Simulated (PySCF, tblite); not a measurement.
Isomers of C8H12NP. Method: GFN2-xTB as coded in tblite; computed harmonic values from a numerical Hessian at the method's own geometry, unscaled. Against measured fundamentals such values can be off by several per cent, at times by over 20. One conformer each.

Electronic energies: PBE0/pcSseg-1 single points on the GFN2-xTB geometries (PySCF, gas phase).

```csv
SMILES,"electronic energy, lowest = 0 (kcal/mol)"
Cc1cnc(C(C)C)pc1,0.0
Cc1ccpcc1N(C)C,10.1
CCc1cn(C2CC2)cp1,16.5
CC#CP(CC)CCC#N,42.6
Cc1cpcn1C1CCC1,13.0
Cc1cccpc1N(C)C,11.3
```

How do GFN2-xTB zero-point energies change the relative energies?

| SMILES | ZPE (kcal/mol) | of it from modes above 1550 cm⁻¹ | electronic (kcal/mol) | with ZPE, lowest = 0 (kcal/mol) | lowest mode (cm⁻¹) | rings |
| --- | --- | --- | --- | --- | --- | --- |
| Cc1cnc(C(C)C)pc1 | 113.1 | 51.8 | 0.0 | 0.0 | 23 | 1 |
| Cc1ccpcc1N(C)C | 113.3 | 51.4 | 10.1 | 10.2 | 76 | 1 |
| Cc1cccpc1N(C)C | 113.2 | 51.5 | 11.3 | 11.3 | 71 | 1 |
| Cc1cpcn1C1CCC1 | 115.2 | 52.0 | 13.0 | 15.1 | 53 | 2 |
| CCc1cn(C2CC2)cp1 | 114.2 | 52.4 | 16.5 | 17.6 | 23 | 2 |
| CC#CP(CC)CCC#N | 110.0 | 57.9 | 42.6 | 39.5 | 9i | 0 |

The zero-point energies span 5.2 kcal/mol, from `CC#CP(CC)CCC#N` to `Cc1cpcn1C1CCC1`. Slightly imaginary modes are left out of the zero-point energy: `CC#CP(CC)CCC#N` 9.2i cm⁻¹. The order is unchanged.

And how do the electronic energies of GFN2-xTB itself compare?

`Cc1cnc(C(C)C)pc1` 3.1; `Cc1ccpcc1N(C)C` 10.0; `Cc1cccpc1N(C)C` 9.7; `Cc1cpcn1C1CCC1` 0.0; `CCc1cn(C2CC2)cp1` 7.9; `CC#CP(CC)CCC#N` 58.8 kcal/mol, lowest = 0. Against the energies above, taken from the same isomer `Cc1cnc(C(C)C)pc1`, the largest difference is 16.1 kcal/mol.

What do entropy and thermal enthalpy add at 298.15 K and 1 bar (rigid rotor, harmonic oscillator, one conformer each)?

```
        SMILES  point group  symmetry number  S (cal/(mol K))  H − H(0) (kcal/mol)  ZPE + H − H(0) − TS (kcal/mol)
Cc1ccpcc1N(C)C           C1                1            100.1                 7.34                            90.7
Cc1cccpc1N(C)C           C1                1            100.2                 7.36                            90.7
Cc1cpcn1C1CCC1           C1                1             97.4                 6.72                            92.9
```

Not tabulated: `Cc1cnc(C(C)C)pc1` (lowest mode only 23 cm⁻¹); `CCc1cn(C2CC2)cp1` (lowest mode only 23 cm⁻¹); `CC#CP(CC)CCC#N` (lowest mode only 9i cm⁻¹).

Wall time of the runs with 22 atoms in the input, where recorded: PBE0/pcSseg-1 NMR shielding in PySCF (6 runs), 55 to 73 s each. They ran on one thread of various Arm Neoverse and Intel Xeon processors (where recorded). Each time covers all that its run computed. Some hosts were shared with other jobs, which can slow a run.
